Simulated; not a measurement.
**Relaxing a trial structure of CH5AlSeSn**

The starting geometry of this gas-phase singlet was optimised with GFN2-xTB.

```xyz
9

C    -1.5168    0.3720   -2.1149
Al   -0.3648   -0.2892   -0.6655
Se   -1.8637   -0.2378    1.5396
Sn    0.3809   -1.0489    1.9270
H    -2.5050    0.6491   -1.7217
H    -1.1051    1.2581   -2.6093
H    -1.6800   -0.3816   -2.8924
H     0.9741    0.4452   -0.0070
H     0.2271   -1.8302   -0.4566
```

Predict what becomes of its bonds when it is optimised with PBE0-D3(BJ)/def2-SVP.

New bonds form, giving a structure with H8 bridging Sn4 and Al2, H9 bridging Sn4 and Al2, given below by its coordinates. Distances that change by over a tenth: Al2–Se3 (2.67 → 2.32 Å), Se3–Sn4 (2.42 → 2.68 Å). Contacts that close: Sn4–H8 (2.51 → 1.98 Å), Sn4–H9 (2.51 → 1.98 Å).

The energy falls by 0.53 eV over 30 steps:

```json
{"step": "1", "E − E(last) (eV)": "0.530"}
{"step": "4", "E − E(last) (eV)": "0.112"}
{"step": "7", "E − E(last) (eV)": "0.014"}
{"step": "11", "E − E(last) (eV)": "0.013"}
{"step": "14", "E − E(last) (eV)": "0.010"}
{"step": "17", "E − E(last) (eV)": "0.006"}
{"step": "20", "E − E(last) (eV)": "0.002"}
{"step": "24", "E − E(last) (eV)": "0.000"}
{"step": "27", "E − E(last) (eV)": "0.000"}
{"step": "30", "E − E(last) (eV)": "0.000"}
```

Final geometry (Å):

```yaml
atoms:
  - { symbol: C, position_ang: [-1.5100, 0.3498, -2.1513] }
  - { symbol: Al, position_ang: [-0.9224, -0.2339, -0.3950] }
  - { symbol: Se, position_ang: [-1.8387, -0.8299, 1.6479] }
  - { symbol: Sn, position_ang: [0.8350, -0.9126, 1.4712] }
  - { symbol: H, position_ang: [-2.0816, 1.2882, -2.0724] }
  - { symbol: H, position_ang: [-0.6584, 0.5185, -2.8276] }
  - { symbol: H, position_ang: [-2.1697, -0.4062, -2.6061] }
  - { symbol: H, position_ang: [0.5019, 0.6589, 0.3056] }
  - { symbol: H, position_ang: [0.3905, -1.4961, -0.3731] }
```

Frequencies at the end are all real (lowest 71 cm⁻¹). Atoms past krypton carry core potentials, without spin–orbit terms. Run with an electronic-structure code, 2.7 min on 2 threads of Arm Neoverse V1 (shared host).
